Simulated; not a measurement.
Isolated molecules relaxed with PBE0-D4/def2-TZVP; ΔE leaves out vibrations. CCSD(T)/CBS is the MP2 limit (def2-TZVPP, def2-QZVPP) plus CCSD(T) − MP2 in def2-TZVPP, frozen cores. DFT in def2-TZVPP. B3LYP here is the variant with VWN-RPA as its local correlation; programs differ in this. For Se outer-core shells are correlated without core-valence functions, which leaves a few kJ/mol of doubt a bond. Scalar relativity is left out up to krypton. One conformer a species, not always the lowest.

Reaction (ligand exchange at the Si–S bond): `C=C(N)S[SiH3]` + `[SiH3]C[SeH]` → `[SiH3]C[Se][SiH3]` + `C=C(N)S`

`C=C(N)S[SiH3]`:

```xyz
12

C     1.743   -0.917    0.841
C     0.864   -0.338    0.022
N     0.085   -0.996   -0.919
S     0.565    1.407    0.116
Si   -1.580    1.384    0.094
H     2.207   -0.360    1.640
H     1.999   -1.964    0.726
H     0.012   -0.520   -1.806
H     0.304   -1.976   -1.026
H    -1.950    2.778    0.450
H    -2.105    0.432    1.102
H    -2.145    1.070   -1.242
```

`[SiH3]C[SeH]`:

```xyz
9

Si    0.453    0.945   -0.295
C    -0.321   -0.382    0.779
Se   -0.237   -2.135   -0.088
H     1.888    0.638   -0.517
H     0.329    2.280    0.356
H    -0.251    0.987   -1.604
H     0.251   -0.499    1.701
H    -1.353   -0.158    1.051
H    -0.759   -1.676   -1.383
```

`[SiH3]C[Se][SiH3]`:

Cartesian coordinates in Å:
```
Si -1.278 1.398 0.061
C -1.160 -0.460 -0.173
Se 0.024 -1.261 1.187
Si 1.995 -0.955 0.104
H -2.175 1.993 -0.970
H -1.830 1.686 1.408
H 0.069 2.009 -0.066
H -0.805 -0.745 -1.165
H -2.130 -0.938 -0.025
H 3.014 -1.639 0.937
H 1.930 -1.569 -1.248
H 2.347 0.480 -0.050
```

`C=C(N)S`:

Z-matrix (Å, degrees):
```
C
C 1 1.335
H 1 1.084 2 120.3
H 1 1.080 2 121.7 3 178.1
N 2 1.384 1 125.4 3 -8.3
S 2 1.770 1 124.1 3 176.6
H 5 1.008 2 115.2 1 139.0
H 5 1.008 2 114.5 1 5.4
H 6 1.340 2 95.9 1 -27.6
```

| level | ΔE (kJ/mol) | difference from CCSD(T)/CBS |
| --- | --- | --- |
| r2SCAN-D4 | 3.5 | 1.0 |
| PBE0-D4 | 2.6 | 0.1 |
| B3LYP-D4 | 2.6 | 0.1 |
| ωB97M-V | 4.9 | 2.4 |
| r2SCAN | 3.5 | 1.0 |
| SCS-MP2/def2-TZVPP | 4.9 | 2.4 |
| MP2/def2-QZVPP | 3.5 | 1.0 |
| SCS-MP2/def2-QZVPP | 3.9 | 1.4 |
| HF/CBS(def2) | 2.2 | -0.3 |
| CCSD/CBS(def2) | 1.9 | -0.6 |
| CCSD(T)/CBS | 2.5 | 0 |

Largest T1 diagnostic among the species: 0.012.

CCSD(T)/CBS has its own doubt, a few kJ/mol and more with outer-core shells, so smaller differences from it don't rank the levels.

Wall times of runs on species here (9 to 12 atoms): PBE0-D4/def2-TZVPP single point (4 runs), 3 to 4.4 s each; B3LYP-D4/def2-TZVPP single point (4 runs), 4.4 to 6.5 s each; B97M-V/def2-TZVPP single point (3 runs), 7 to 14 s each; MP2/def2-QZVPP single point (4 runs), 21 to 32 s each; PBE0-D4/def2-TZVP relaxation (4 runs), 22 to 37 s each; PBE0-D4/def2-TZVP vibrational analysis (3 runs), 2 to 2.4 min each. They ran on 2 to 4 threads of various AMD EPYC and Arm Neoverse processors. The hosts were shared, so the times are rough. The program was a development build.
